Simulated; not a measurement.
Reactions of H$_{9}$N$_{3}$OSi$_{2}$, SMILES `N[SiH2]N[SiH](N)O`.

Isolated molecules relaxed with PBE0-D4/def2-TZVP; ΔE leaves out vibrations. CBS: MP2 limit from def2 TZ/QZ plus the TZ coupled-cluster correction, frozen cores. This one scheme is used for every species, atoms too. Open shells (•) are unrestricted, without spin–orbit coupling. Spin–orbit coupling would lower the free atoms: a little for O, Si. Bonds to Br are less sure, by a few kJ/mol each and by 10 to 20 or more in all where they break to atoms, as the def2 sets lack core-valence functions. Scalar relativity is left out up to krypton. One conformer a species, not always the lowest.

```json
{"reaction": "`N[SiH2]N[SiH](N)O` → `[NH][SiH2]N`• + `N[SiH]O`•", "CCSD(T)/CBS(def2) (kJ/mol)": "536"}
{"reaction": "`N[SiH2]N[SiH](N)O` → 9 H• + 3 N• + O• + 2 Si•", "CCSD(T)/CBS(def2) (kJ/mol)": "5402"}
{"reaction": "`N[SiH2]N[SiH](N)O` + HBr → `N[SiH](O)Br` + `N[SiH2]N`", "CCSD(T)/CBS(def2) (kJ/mol)": "-18"}
{"reaction": "`N[SiH2]N[SiH](N)O` → `[NH][SiH](N)O`• + `N[SiH2]`•", "CCSD(T)/CBS(def2) (kJ/mol)": "?"}
{"reaction": "`N[SiH2]N[SiH](N)O` → `[OH]`• + `N[SiH]N[SiH2]N`•", "CCSD(T)/CBS(def2) (kJ/mol)": "586"}
{"reaction": "`N[SiH2]N[SiH](N)O` + silanol → `N[SiH2]O[SiH3]` + `N[SiH](N)O`", "CCSD(T)/CBS(def2) (kJ/mol)": "-46"}
{"reaction": "`N[SiH2]N[SiH](N)O` + `C#C[SiH2]N` → `N[SiH2]C#C[SiH](N)O` + `N[SiH2]N`", "CCSD(T)/CBS(def2) (kJ/mol)": "46"}
{"reaction": "`N[SiH2]N[SiH](N)O` + HCl → `N[SiH](O)Cl` + `N[SiH2]N`", "CCSD(T)/CBS(def2) (kJ/mol)": "-23"}
{"reaction": "`N[SiH2]N[SiH](N)O` + H–F → `N[SiH2]N[SiH](N)F` + H₂O", "CCSD(T)/CBS(def2) (kJ/mol)": "?"}
{"reaction": "`N[SiH2]N[SiH](N)O` + `N[SiH](O)S` → `N[SiH2]S[SiH](N)O` + `N[SiH](N)O`", "CCSD(T)/CBS(def2) (kJ/mol)": "?"}
```

**Question.** Fill in the missing values. (Estimate.)

**Answer.** Computed: `N[SiH2]N[SiH](N)O` → `[NH][SiH](N)O`• + `N[SiH2]`•: +513.9 kJ/mol; `N[SiH2]N[SiH](N)O` + H–F → `N[SiH2]N[SiH](N)F` + H₂O: -40.7 kJ/mol; `N[SiH2]N[SiH](N)O` + `N[SiH](O)S` → `N[SiH2]S[SiH](N)O` + `N[SiH](N)O`: -7.5 kJ/mol.

Largest T1 diagnostic: 0.015, for `N[SiH2]`•.

Wall-clock times of runs on species here (2 to 15 atoms): PBE0-D4/def2-TZVP relaxation (22 runs), 0.65 s to 3 min each on 2 to 4 threads, plus one NVIDIA H100 GPU for 5 of the runs; PBE0-D4/def2-TZVP vibrational analysis (17 runs), 0.8 s to 4.1 min each on 2 to 4 threads. They ran on various AMD EPYC, Arm Neoverse and Intel Xeon processors (where recorded). Some hosts and some GPUs were shared with other jobs. The program was a development build.
